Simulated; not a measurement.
Reaction (ligand exchange at the Si–O bond): `N[Si@H](F)O[Si@@H](N)O` + CH₃OH → `CO[SiH](N)F` + `N[SiH](O)O`

Computed with an electronic-structure code on PBE0-D4/def2-TZVP structures; ΔE is electronic, products minus reactants. CCSD(T)/CBS is the MP2 limit (def2-TZVPP, def2-QZVPP) plus CCSD(T) − MP2 in def2-TZVPP, frozen cores. This one scheme is used for every species. Functionals use def2-TZVPP. One conformer a species, not always the lowest.

| level | ΔE (kcal/mol) |
| --- | --- |
| PBE | 3.9 |
| HF/def2-TZVPP | 5.9 |
| SCS-MP2/def2-TZVPP | 5.0 |
| CCSD/def2-TZVPP | 5.3 |
| MP2/def2-QZVPP | 5.0 |
| SCS-MP2/def2-QZVPP | 5.2 |
| HF/CBS(def2) | 6.1 |
| MP2/CBS(def2) | 5.1 |

What does CCSD(T)/CBS give? (An estimate is asked.)

Computed: +5.4 kcal/mol. The listed levels differ from it by -1.5, 0.5, -0.4, -0.1, -0.4, -0.2, 0.7, -0.3 kcal/mol.

Largest T1 diagnostic among the species: 0.011.

The D4 term adds +1.2 kcal/mol with B3LYP and +0.8 kcal/mol with PBE0; it sums over pairs of atoms, weighted by their polarisabilities, and B3LYP, whose exchange is more repulsive, gets the larger term. In def2-TZVPP, CCSD(T) changes the Hartree–Fock value by −0.7 kcal/mol (the triples alone add −0.2 kcal/mol) and MP2 changes it by −1.0 kcal/mol.

B3LYP here is the variant with VWN-RPA as its local correlation; programs differ in this.

CCSD(T)/CBS has its own doubt, a few kJ/mol and more with outer-core shells, so smaller differences from it don't rank the levels.

Wall-clock times of runs on species here (6 to 14 atoms): PBE0-D4/def2-TZVPP single point (4 runs), 1.2 to 9 s each on 2 to 4 threads, plus one NVIDIA H100 GPU for one of the runs; PBE0-D4/def2-TZVP vibrational analysis (3 runs), 29 s to 1.7 min each on 2 to 4 threads. The processor was AMD EPYC 7R13 (where recorded). Some hosts and some GPUs were shared, so the times are rough. The program was a development build.
